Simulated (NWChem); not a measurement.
Molecule: In$_{2}$F$_{6}$; SMILES of its parts [F][In]([F])[F].[F][In]([F])[F]

```xyz
8

In     0.0000     1.6701     0.0000
In     0.0000    -1.6701     0.0000
F      0.0000     0.0000     1.3327
F      1.7887     2.4501     0.0000
F     -1.7887     2.4501     0.0000
F      0.0000     0.0000    -1.3327
F      1.7887    -2.4501     0.0000
F     -1.7887    -2.4501     0.0000
```
Atoms are numbered in this order, from 1.

Results from NWChem. Medium grid unless said otherwise, to which SCAN and Minnesota functionals are sensitive. All runs use the structure optimised with PBE-D3(BJ)/def2-SVP. Not confirmed as a minimum by frequencies. def2 effective core potentials on In; no spin-orbit coupling. Hybrids' shares of exact exchange are those that their runs print; pure functionals count as 0. The functionals differ in more than this share.

```
row                    share of exact exchange  highest occupied level (eV)
---------------------  -----------------------  ---------------------------
PBE/def2-SVP                              0.00                        -8.91
HCTH/407/def2-SVP                         0.00                        -9.13
TPSSh/def2-SVP                            0.10                        -9.90
B3LYP/def2-SVP                            0.20                     withheld
M05-2X/def2-SVP                           0.56                       -13.20
Hartree-Fock/def2-SVP                     1.00                       -16.36
```

Task: Fit a straight line of the last column on the one before it, predict the withheld value, and compare with the run.

Result: 
1. Means of the 5 shown rows: x = 0.332, y = -11.500. Slope Σ(x − x̄)(y − ȳ)/Σ(x − x̄)² = -5.652/0.7725 = -7.317; intercept -9.071.
2. The shown rows scatter about the line by 0.090 (root mean square); the largest residual is +0.16, at PBE/def2-SVP.
3. At x = 0.20 (B3LYP/def2-SVP; inside the shown range) the line gives -10.53.
4. The run gives -10.67, -0.14 from the line, 1.6 times the scatter.
